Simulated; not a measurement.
## Nudged elastic band run: Al₂H₆O₂

input.yaml

```yaml
crystal:
  periodic: [false, false, false]
  atoms:
    - { symbol: Al, position_ang: [-0.284455, 0.440694, 0.613575] }
    - { symbol: O, position_ang: [-0.424121, -0.988194, 1.554473] }
    - { symbol: H, position_ang: [-0.542946, -1.845108, 1.136046] }
    - { symbol: H, position_ang: [1.352874, 1.103491, 0.628971] }
    - { symbol: H, position_ang: [-0.864053, 0.584846, -0.853473] }
    - { symbol: O, position_ang: [-0.620468, 1.83455, 1.790335] }
    - { symbol: Al, position_ang: [1.180233, 2.387536, 1.813599] }
    - { symbol: H, position_ang: [1.866361, 1.960955, 3.181807] }
    - { symbol: H, position_ang: [1.393689, 3.769707, 1.065079] }
    - { symbol: H, position_ang: [-1.080614, 1.624724, 2.613889] }
basis:
  gaussian: { orbitals: "6-31G*" }
hamiltonian:
  xc: pbe0
neb:
  order_check: false
  images: 5
  f_tol: 0.05
  max_iterations: 60
  final_atoms:
    - { symbol: Al, position_ang: [0.1115773, 0.51765096, 0.24495011] }
    - { symbol: O, position_ang: [-0.49976009, -0.87868614, 1.57406738] }
    - { symbol: H, position_ang: [-1.45168829, -1.04555473, 1.50496091] }
    - { symbol: H, position_ang: [1.39282526, -0.08336666, -0.49043148] }
    - { symbol: H, position_ang: [-1.26669839, 0.74972976, -0.54419349] }
    - { symbol: O, position_ang: [0.3996052, 1.55410422, 1.62978516] }
    - { symbol: Al, position_ang: [1.03561367, 3.00792581, 2.23357225] }
    - { symbol: H, position_ang: [1.02591471, 3.21420764, 3.81399453] }
    - { symbol: H, position_ang: [1.59850027, 4.11841751, 1.23868563] }
    - { symbol: H, position_ang: [-0.36938965, -0.28122738, 2.33891002] }
  initial_path:
    images:
      - { positions_ang: [[-0.284455, 0.440694, 0.613575], [-0.424121, -0.988194, 1.554473], [-0.542946, -1.845108, 1.136046], [1.352874, 1.103491, 0.628971], [-0.864053, 0.584846, -0.853473], [-0.620468, 1.83455, 1.790335], [1.180233, 2.387536, 1.813599], [1.866361, 1.960955, 3.181807], [1.393689, 3.769707, 1.065079], [-1.080614, 1.624724, 2.613889]] }
      - { positions_ang: [[-0.1945479, 0.33635251, 0.37865824], [-0.24445393, -0.68607902, 1.71115815], [-0.61308651, -1.38196242, 1.5507233], [1.32982622, 0.83412981, 0.10618655], [-1.04541087, 0.42769129, -0.83314789], [-0.41476656, 1.89872236, 1.44574266], [1.01727982, 2.40242692, 1.99056336], [1.68173093, 1.74420707, 3.19895327], [1.15555298, 3.81612336, 1.65917406], [-0.69562418, 1.48158911, 2.33628929]] }
      - { positions_ang: [[-0.10464081, 0.23201102, 0.14374149], [-0.06478685, -0.38396403, 1.8678433], [-0.68322702, -0.91881684, 1.9654006], [1.30677844, 0.56476862, -0.4165979], [-1.22676874, 0.27053657, -0.81282278], [-0.20906512, 1.96289471, 1.10115032], [0.85432665, 2.41731785, 2.16752773], [1.49710086, 1.52745915, 3.21609954], [0.91741696, 3.86253971, 2.25326912], [-0.31063437, 1.33845423, 2.05868957]] }
      - { positions_ang: [[-0.01473371, 0.12766953, -0.09117527], [0.11488022, -0.08184905, 2.02452844], [-0.75336753, -0.45567126, 2.3800779], [1.28373067, 0.29540743, -0.93938235], [-1.40812661, 0.11338186, -0.79249766], [-0.00336368, 2.02706707, 0.75655798], [0.69137347, 2.43220877, 2.34449209], [1.31247079, 1.31071122, 3.23324582], [0.67928094, 3.90895607, 2.84736419], [0.07435545, 1.19531934, 1.78108986]] }
      - { positions_ang: [[0.02736996, 0.25766334, 0.02086652], [-0.08999988, -0.34746141, 1.87437475], [-0.98614112, -0.65229908, 2.08837224], [1.32009553, 0.1691494, -0.78973206], [-1.36098387, 0.32549783, -0.7097296], [0.13095928, 1.86941279, 1.0476337], [0.8061202, 2.62411445, 2.30751881], [1.2169521, 1.94521003, 3.42682872], [0.98568738, 3.97877655, 2.311138], [-0.07355959, 0.7031371, 1.96702991]] }
      - { positions_ang: [[0.06947363, 0.38765715, 0.13290832], [-0.29487998, -0.61307378, 1.72422107], [-1.2189147, -0.84892691, 1.79666657], [1.3564604, 0.04289137, -0.64008177], [-1.31384113, 0.53761379, -0.62696155], [0.26528224, 1.71175851, 1.33870943], [0.92086694, 2.81602013, 2.27054553], [1.1214334, 2.57970884, 3.62041162], [1.29209383, 4.04859703, 1.77491182], [-0.22147462, 0.21095486, 2.15296997]] }
      - { positions_ang: [[0.1115773, 0.51765096, 0.24495011], [-0.49976009, -0.87868614, 1.57406738], [-1.45168829, -1.04555473, 1.50496091], [1.39282526, -0.08336666, -0.49043148], [-1.26669839, 0.74972976, -0.54419349], [0.3996052, 1.55410422, 1.62978516], [1.03561367, 3.00792581, 2.23357225], [1.02591471, 3.21420764, 3.81399453], [1.59850027, 4.11841751, 1.23868563], [-0.36938965, -0.28122738, 2.33891002]] }
```

Command:

```bash
$ dft run input.yaml --threads 1 --pin off --max-ram 2048MiB --backend cpu --events-out ev --progress --plain --runs-dir out
```

Output, in part (warnings, iteration lines, the closing report on the highest movable image, with atoms numbered from 0):

```
NEB end point (image 0): max|allowed force component| = 2.366e-2 eV/Å (the criterion of neb.relax_end_points is 1.000e-2)
NEB end point (image 6): max|allowed force component| = 1.965e-2 eV/Å (the criterion of neb.relax_end_points is 1.000e-2)
NEB iter   1: max|band force component| = 1.253e1 eV/Å  barrier→ = 4.5050 eV  barrier← = 3.7990 eV  Δτ_max = 0.2000 Å  (167 SCF iters)
NEB iter   2: max|band force component| = 3.495e0 eV/Å  barrier→ = 2.5405 eV  barrier← = 1.8346 eV  Δτ_max = 0.2000 Å  (139 SCF iters)
NEB iter   3: max|band force component| = 1.312e0 eV/Å  barrier→ = 1.7966 eV  barrier← = 1.0907 eV  Δτ_max = 0.1969 Å  (133 SCF iters)
NEB iter   4: max|band force component| = 8.403e-1 eV/Å  barrier→ = 1.4882 eV  barrier← = 0.7822 eV  Δτ_max = 0.1965 Å  (130 SCF iters)
NEB iter   5: max|band force component| = 5.822e-1 eV/Å  barrier→ = 1.3141 eV  barrier← = 0.6081 eV  Δτ_max = 0.2000 Å  (127 SCF iters)
NEB iter   6: max|band force component| = 4.484e-1 eV/Å  barrier→ = 1.2333 eV  barrier← = 0.5273 eV  CI = image 3  Δτ_max = 0.1982 Å  (127 SCF iters)
NEB iter   7: max|band force component| = 3.950e-1 eV/Å  barrier→ = 1.2127 eV  barrier← = 0.5067 eV  CI = image 3  Δτ_max = 0.1970 Å  (128 SCF iters)
NEB iter   8: max|band force component| = 2.162e-1 eV/Å  barrier→ = 1.1623 eV  barrier← = 0.4564 eV  CI = image 3  Δτ_max = 0.1571 Å  (128 SCF iters)
NEB iter   9: max|band force component| = 1.898e-1 eV/Å  barrier→ = 1.1426 eV  barrier← = 0.4366 eV  CI = image 3  Δτ_max = 0.1521 Å  (126 SCF iters)
NEB iter  10: max|band force component| = 1.456e-1 eV/Å  barrier→ = 1.1278 eV  barrier← = 0.4219 eV  CI = image 3  Δτ_max = 0.1791 Å  (125 SCF iters)
NEB iter  11: max|band force component| = 2.544e-1 eV/Å  barrier→ = 1.1145 eV  barrier← = 0.4086 eV  CI = image 3  Δτ_max = 0.0902 Å  (122 SCF iters)
NEB iter  12: max|band force component| = 2.497e-1 eV/Å  barrier→ = 1.1077 eV  barrier← = 0.4018 eV  CI = image 3  Δτ_max = 0.0902 Å  (125 SCF iters)
NEB iter  13: max|band force component| = 2.376e-1 eV/Å  barrier→ = 1.1011 eV  barrier← = 0.3952 eV  CI = image 3  Δτ_max = 0.0902 Å  (127 SCF iters)
NEB iter  14: max|band force component| = 2.307e-1 eV/Å  barrier→ = 1.0954 eV  barrier← = 0.3895 eV  CI = image 3  Δτ_max = 0.0906 Å  (125 SCF iters)
NEB iter  15: max|band force component| = 5.298e-1 eV/Å  barrier→ = 1.0904 eV  barrier← = 0.3845 eV  CI = image 3  Δτ_max = 0.0452 Å  (124 SCF iters)
NEB iter  16: max|band force component| = 9.238e-2 eV/Å  barrier→ = 1.0884 eV  barrier← = 0.3825 eV  CI = image 3  Δτ_max = 0.0903 Å  (121 SCF iters)
NEB iter  17: max|band force component| = 1.694e-1 eV/Å  barrier→ = 1.0854 eV  barrier← = 0.3795 eV  CI = image 3  Δτ_max = 0.0451 Å  (125 SCF iters)
NEB iter  18: max|band force component| = 2.121e-1 eV/Å  barrier→ = 1.0834 eV  barrier← = 0.3775 eV  CI = image 3  Δτ_max = 0.0226 Å  (122 SCF iters)
NEB iter  19: max|band force component| = 7.369e-2 eV/Å  barrier→ = 1.0828 eV  barrier← = 0.3769 eV  CI = image 3  Δτ_max = 0.0452 Å  (119 SCF iters)
NEB iter  20: max|band force component| = 4.605e-2 eV/Å  barrier→ = 1.0816 eV  barrier← = 0.3757 eV  CI = image 3  Δτ_max = 0.0345 Å  (118 SCF iters)
NEB iter  21: max|band force component| = 9.590e-2 eV/Å  barrier→ = 1.0808 eV  barrier← = 0.3748 eV  CI = image 3  Δτ_max = 0.0452 Å  (24 SCF iters)
NEB iter  22: max|band force component| = 8.423e-2 eV/Å  barrier→ = 1.0800 eV  barrier← = 0.3741 eV  CI = image 3  Δτ_max = 0.0416 Å  (122 SCF iters)
NEB iter  23: max|band force component| = 6.943e-2 eV/Å  barrier→ = 1.0795 eV  barrier← = 0.3735 eV  CI = image 3  Δτ_max = 0.0453 Å  (114 SCF iters)
NEB iter  24: max|band force component| = 2.050e-1 eV/Å  barrier→ = 1.0789 eV  barrier← = 0.3730 eV  CI = image 3  Δτ_max = 0.0203 Å  (119 SCF iters)
NEB iter  25: max|band force component| = 3.926e-2 eV/Å  barrier→ = 1.0785 eV  barrier← = 0.3726 eV  CI = image 3  Δτ_max = 0.0160 Å  (112 SCF iters)
NEB iter  26: max|band force component| = 4.476e-2 eV/Å  barrier→ = 1.0782 eV  barrier← = 0.3723 eV  CI = image 3  Δτ_max = 0.0000 Å  (144 SCF iters)
Total energy: -17376.08305019 eV, -638.5592741624 hartree
Atom 0 at    -0.118200     0.488810     0.076175 Å, force    -0.004895    -0.003535     0.001767 eV/Å
Atom 1 at    -0.244040    -0.788680     1.446150 Å, force    -0.002674    -0.007743    -0.005096 eV/Å
Atom 2 at    -1.121794    -1.148282     1.627362 Å, force    -0.000738     0.002205    -0.000411 eV/Å
Atom 3 at     1.196961     0.356777    -0.810810 Å, force    -0.000131    -0.001062     0.000173 eV/Å
Atom 4 at    -1.556052     0.806165    -0.543650 Å, force     0.000248     0.001031    -0.000367 eV/Å
Atom 5 at     0.213977     1.443295     1.667848 Å, force     0.009201    -0.004416     0.000967 eV/Å
Atom 6 at     0.997228     2.759740     2.464740 Å, force     0.007218    -0.004749    -0.000342 eV/Å
Atom 7 at     1.232900     2.611612     4.025724 Å, force    -0.004586     0.001837     0.000775 eV/Å
Atom 8 at     1.400189     4.011534     1.581621 Å, force    -0.006452     0.002705     0.001132 eV/Å
Atom 9 at    -0.024669     0.332230     2.009139 Å, force     0.002810     0.013728     0.001402 eV/Å
Dipole moment:    -0.155285     0.112151     0.464695 e Å
```

It converged. The band force fell under the threshold earlier too, but the program's further tests of the path sent the band on. A vibrational analysis at the climbing image gives one clearly imaginary mode, 976i cm⁻¹: a first-order saddle point. The orbitals stay closed-shell, which can raise the energy where a bond breaks towards radicals; this wasn't checked here.

Final band (atoms are numbered from 1 in the order of the input):

```tsv
image	path coordinate (Å)	energy (kcal/mol)	Al1–Al7 (Å)	O6–H10 (Å)	O2–H10 (Å)
0	0.00	0.0	2.72	0.97	2.89
1	1.21	11.0	2.88	0.97	2.30
2	2.43	20.0	3.38	0.98	1.98
3	3.66	24.9	3.48	1.19	1.27
4	4.07	18.4	3.37	1.64	1.02
5	4.47	16.5	3.34	1.96	0.98
6	4.88	16.3	3.32	2.11	0.98
```

The run took 4.2 min on 1 thread of Intel(R) Xeon(R) 6975P-C (Granite Rapids), on a shared host, peak memory 0.17 GiB.
